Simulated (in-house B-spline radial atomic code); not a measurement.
Binding energies in O⁺

NIST's tabulated ground configuration is [He] 2s2 2p3; each binding energy is the energy of the ion with one electron taken from that subshell, relaxed, less that of the parent. Level of theory: Dirac-Hartree-Fock, average of configuration, Fermi nucleus of rms radius 2.6991 fm; calculated with a radial B-spline atomic code at the basis-set limit. Energies include first-order Breit, QED and recoil terms.

| subshell | X-ray name | binding energy (eV) | -ε (eV) | relaxation (eV) |
| --- | --- | --- | --- | --- |
| 1s | K | 568.1 | 582.3 | 13.9 |
| 2s | L1 | 47.9 | 49.49 | 1.58 |
| 2p | L2,3 | 32.23 | 33.85 | 1.62 |

Relaxation = -ε minus the binding energy without Breit, QED and recoil terms.

Problem. What does it cost to remove both a 1s and a 2p electron?

Solution. 627.88 eV, which is 27.51 eV more than the two single binding energies together.

Problem. What does it cost to remove two 2p electrons?

Solution. 85.384 eV, which is 20.93 eV more than the two single binding energies together.

Problem. What does it cost to remove both a 2s and a 2p electron?

Solution. 98.818 eV, which is 18.69 eV more than the two single binding energies together.

Time and hardware: 10 timed runs behind this needed 0.55 to 1 s of wall time each (median 0.64 s), on one thread (processor not recorded).
